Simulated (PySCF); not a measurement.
Isomers of C5H8O4Si, mass 160.019 u with the commonest isotopes. Level of theory: PBE0/pcSseg-1 in PySCF (dipole) on a GFN2-xTB geometry, gas phase. One conformer each, none proved a minimum here; rigid rotors.

Question: Order these by dipole moment, largest first.
A. `[CH3:1][SiH2:2][C:3](=[O:4])[O:5][C@H:6]1[CH2:7][C:8](=[O:9])[O:10]1` with C1–Si2–C3–O4 95°, Si2–C3–O5–C6 174°, C3–O5–C6–C7 147°
B. `[CH3:1][O:2][SiH:3]([C:4]#[C:5][C:6](=[O:7])[OH:8])[O:9][CH3:10]` with C1–O2–Si3–C4 -60°, C5–C6–O8–H 180°, O2–Si3–O9–C10 175°
C. `[CH2:1]=[C:2]([CH:3]=[O:4])[O:5][SiH2:6][C:7](=[O:8])[O:9][CH3:10]` with C1–C2–C3–O4 -176°, C1–C2–O5–Si6 -165°, C2–O5–Si6–C7 51°, O5–Si6–C7–O8 -1°, Si6–C7–O9–C10 180°
D. `[CH3:1][SiH2:2][C:3](=[O:4])[O:5][C@@H:6]1[O:7][CH2:8][C:9]1=[O:10]` with C1–Si2–C3–O4 72°, Si2–C3–O5–C6 176°, C3–O5–C6–O7 -118°
E. `[O:1]=[CH:2][O:3]/[CH:4]=[CH:5]/[C@H:6]1[CH2:7][O:8][SiH2:9][O:10]1` with O1–C2–O3–C4 0°, C2–O3–C4–C5 180°, C4–C5–C6–C7 120°, C5–C6–C7–O8 97°, C6–C7–O8–Si9 18°, C7–O8–Si9–O10 -6°, O8–Si9–O10–C6 -9°
F. `[CH2:1]=[CH:2][C@@H:3]1[O:4][C:5](=[O:6])[O:7][C@H:8]1[O:9][SiH3:10]` with C1–C2–C3–O4 6°, O7–C8–O9–Si10 15°, C2–C3–O4–C5 -109°, C3–O4–C5–O6 176°, O4–C5–O7–C8 -7°, C5–O7–C8–O9 -107°

Answer: F (3.90 D), A (3.63 D), D (2.20 D), B (1.53 D), E (1.26 D), C (1.07 D).

Question: Order these by rotational constant A, largest first.
A. `[CH3:1][SiH2:2][C:3](=[O:4])[O:5][C@H:6]1[CH2:7][C:8](=[O:9])[O:10]1` with C1–Si2–C3–O4 95°, Si2–C3–O5–C6 174°, C3–O5–C6–C7 147°
B. `[CH3:1][O:2][SiH:3]([C:4]#[C:5][C:6](=[O:7])[OH:8])[O:9][CH3:10]` with C1–O2–Si3–C4 -60°, C5–C6–O8–H 180°, O2–Si3–O9–C10 175°
C. `[CH2:1]=[C:2]([CH:3]=[O:4])[O:5][SiH2:6][C:7](=[O:8])[O:9][CH3:10]` with C1–C2–C3–O4 -176°, C1–C2–O5–Si6 -165°, C2–O5–Si6–C7 51°, O5–Si6–C7–O8 -1°, Si6–C7–O9–C10 180°
D. `[CH2:1]=[CH:2][C@@H:3]1[O:4][C:5](=[O:6])[O:7][C@H:8]1[O:9][SiH3:10]` with C1–C2–C3–O4 6°, O7–C8–O9–Si10 15°, C2–C3–O4–C5 -109°, C3–O4–C5–O6 176°, O4–C5–O7–C8 -7°, C5–O7–C8–O9 -107°
E. `[O:1]=[CH:2][O:3]/[CH:4]=[CH:5]/[C@H:6]1[CH2:7][O:8][SiH2:9][O:10]1` with O1–C2–O3–C4 0°, C2–O3–C4–C5 180°, C4–C5–C6–C7 120°, C5–C6–C7–O8 97°, C6–C7–O8–Si9 18°, C7–O8–Si9–O10 -6°, O8–Si9–O10–C6 -9°
F. `[O:1]=[CH:2][O:3]/[CH:4]=[CH:5]\[C@H:6]1[CH2:7][O:8][SiH2:9][O:10]1` with O1–C2–O3–C4 0°, C2–O3–C4–C5 179°, C4–C5–C6–C7 99°, C5–C6–C7–O8 99°, C6–C7–O8–Si9 16°, C7–O8–Si9–O10 -6°, O8–Si9–O10–C6 -8°
G. `[CH3:1][SiH2:2][C:3](=[O:4])[O:5][C@@H:6]1[O:7][CH2:8][C:9]1=[O:10]` with C1–Si2–C3–O4 72°, Si2–C3–O5–C6 176°, C3–O5–C6–O7 -118°

Answer: F (4265 MHz), E (3925 MHz), A (2507 MHz), G (2433 MHz), C (2276 MHz), D (1914 MHz), B (1572 MHz).

Question: Order these by out-of-plane moment Σ m c² = (Ia + Ib − Ic)/2, largest first.
A. `[O:1]=[CH:2][O:3]/[CH:4]=[CH:5]/[C@H:6]1[CH2:7][O:8][SiH2:9][O:10]1` with O1–C2–O3–C4 0°, C2–O3–C4–C5 180°, C4–C5–C6–C7 120°, C5–C6–C7–O8 97°, C6–C7–O8–Si9 18°, C7–O8–Si9–O10 -6°, O8–Si9–O10–C6 -9°
B. `[CH3:1][O:2][SiH:3]([C:4]#[C:5][C:6](=[O:7])[OH:8])[O:9][CH3:10]` with C1–O2–Si3–C4 -60°, C5–C6–O8–H 180°, O2–Si3–O9–C10 175°
C. `[O:1]=[CH:2][O:3]/[CH:4]=[CH:5]\[C@H:6]1[CH2:7][O:8][SiH2:9][O:10]1` with O1–C2–O3–C4 0°, C2–O3–C4–C5 179°, C4–C5–C6–C7 99°, C5–C6–C7–O8 99°, C6–C7–O8–Si9 16°, C7–O8–Si9–O10 -6°, O8–Si9–O10–C6 -8°
D. `[CH3:1][SiH2:2][C:3](=[O:4])[O:5][C@H:6]1[CH2:7][C:8](=[O:9])[O:10]1` with C1–Si2–C3–O4 95°, Si2–C3–O5–C6 174°, C3–O5–C6–C7 147°
E. `[CH2:1]=[CH:2][C@@H:3]1[O:4][C:5](=[O:6])[O:7][C@H:8]1[O:9][SiH3:10]` with C1–C2–C3–O4 6°, O7–C8–O9–Si10 15°, C2–C3–O4–C5 -109°, C3–O4–C5–O6 176°, O4–C5–O7–C8 -7°, C5–O7–C8–O9 -107°
F. `[CH3:1][SiH2:2][C:3](=[O:4])[O:5][C@@H:6]1[O:7][CH2:8][C:9]1=[O:10]` with C1–Si2–C3–O4 72°, Si2–C3–O5–C6 176°, C3–O5–C6–O7 -118°
G. `[CH2:1]=[C:2]([CH:3]=[O:4])[O:5][SiH2:6][C:7](=[O:8])[O:9][CH3:10]` with C1–C2–C3–O4 -176°, C1–C2–O5–Si6 -165°, C2–O5–Si6–C7 51°, O5–Si6–C7–O8 -1°, Si6–C7–O9–C10 180°

Answer: G (84.62 u·Å²), F (83.22 u·Å²), D (63.04 u·Å²), A (52.29 u·Å²), E (45.01 u·Å²), C (41.48 u·Å²), B (21.02 u·Å²).

| SMILES | point group | Ia (u·Å²) | Ib (u·Å²) | Ic (u·Å²) | κ | μa (D) | μb (D) | μc (D) |
| --- | --- | --- | --- | --- | --- | --- | --- | --- |
| O=CO/C=C/[C@H]1CO[SiH2]O1 | C1 | 128.77 | 1174.49 | 1198.68 | -1.00 | 0.73 | 0.27 | 0.99 |
| CO[SiH](C#CC(=O)O)OC | C1 | 321.57 | 921.04 | 1200.57 | -0.78 | 0.17 | 1.37 | 0.65 |
| C=C[C@@H]1OC(=O)O[C@H]1O[SiH3] | C1 | 264.04 | 558.26 | 732.29 | -0.65 | 0.22 | 3.89 | 0.06 |
| C[SiH2]C(=O)O[C@H]1CC(=O)O1 | C1 | 201.56 | 950.26 | 1025.74 | -0.96 | 2.69 | 0.79 | 2.31 |
| O=CO/C=C\[C@H]1CO[SiH2]O1 | C1 | 118.50 | 1094.60 | 1130.14 | -0.99 | 0.86 | 0.74 | 0.85 |
| C=C(C=O)O[SiH2]C(=O)OC | C1 | 222.01 | 677.06 | 729.83 | -0.93 | 0.51 | 0.94 | 0.04 |
| C[SiH2]C(=O)O[C@@H]1OCC1=O | C1 | 207.75 | 925.87 | 967.19 | -0.98 | 0.53 | 1.43 | 1.59 |

Timing: 7 timed runs behind this (PBE0/pcSseg-1 NMR shielding; inputs of 18 atoms) took 51 to 98 s of wall time each (median 80 s), on one thread of Arm Neoverse N1 or Arm Neoverse V2. The hosts were shared, so the times are rough.
